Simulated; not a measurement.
Correlation energies from several functionals, in hartree. Species: Fe3+ [Ar] 3d5; B2+ [He] 2s1; Cm67+ [Ar] 3d10 4s1. Calculated with a radial shooting solver on a logarithmic mesh with Libxc functionals: non-relativistic Kohn-Sham, PBE, spin-polarised, spherical densities, point nucleus. Every spin shell is full or empty, so the densities are truly spherical. Functionals are evaluated on that one density, not self-consistently.

| functional | Fe3+ | B2+ | Cm67+ |
|---|---|---|---|
| PW92 | -2.0229 | -0.18949 | -3.9380 |
| Wigner | -1.1359 | -0.11104 | -1.5913 |
| Chachiyo | -1.9840 | -0.18594 | -3.9183 |
| PBEsol | -1.1810 | -0.071135 | -1.9793 |
| LYP | -1.0527 | -0.067173 | -1.6631 |
| P86 | -1.1618 | -0.057615 | -2.3993 |
| revTPSS | -1.0471 | -0.056388 | -1.7250 |
| B95 | -1.2262 | -0.068225 | -2.5937 |

Time and hardware: 3 timed runs behind this needed 0.19 to 0.34 s of wall time each, on one thread (processor not recorded).
